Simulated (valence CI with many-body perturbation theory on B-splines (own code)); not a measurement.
**Questions on Ra74+**

Method: configuration interaction combined with many-body perturbation theory (CI+MBPT): four valence electrons over a frozen Dirac-Fock core [Ne], radial functions for each j: 9 s, 9 p, 8 d, 6 f, 3 g, 1 h, with the one-electron correlation potential Σ1, the two-electron term Σ2, the three-electron term Σ3, Breit, model QED; selected CI, second order for the rest, scaled by the run's own slope (own B-spline code, finite nucleus).

No measured spectrum was set against this ion. As an estimate, large intervals hold to a few tenths of a per cent, small ones and those within an open d or f shell to about a per cent.

Levels are named by their leading jj configuration (3d3/2^4 stands for four electrons in 3d with j = 3/2), which in mixed levels can hold well under half, so a name can repeat and another be missing.

Rates and lifetimes use the calculated energies. Strong lines usually hold to 10 to 20 %, long lifetimes can be off by a factor of two.

(1) What is the ground level?

(2) What are the static dipole polarisabilities of the lowest levels?

(3) Name the longest-lived excited levels whose lifetime is computed, and their main decay.

(4) Where does the other parity begin?

(5) What is the ionisation energy?

(6) How well does LS coupling describe the low levels?

## Answers

(1) (3s^2 3p1/2^2) J=0, composition 68 % 3s²3p² ³P + 32 % 3s²3p² ¹S.

(2) (3s^2 3p1/2^2) J=0 0.000806 bohr³, of which the core gives 1.98e-05.

(3) (3s^2 3p1/2 3p3/2) J=2 at 6714.7 × 10³ cm⁻¹ lives 7.63 ns, mostly by E2 to (3s^2 3p1/2^2) J=0.

(4) At (3s 3p1/2^2 3p3/2) J=2, 8451.4 × 10³ cm⁻¹.

(5) 10188 eV; NIST lists 10190 ± 90 eV (theoretical).

(6) Among the lowest 20 levels the leading LS term, summed over configurations, holds 58 % on average. For single configurations the figures are 54 % in LS and 93 % in jj coupling. Terms mix most in the J = 2 level at 12468 × 10³ cm⁻¹, where the leading one holds 26 %.

The calculation behind this took 32 s of wall time on one thread of Arm Neoverse V1. The host was shared, so the time is rough.
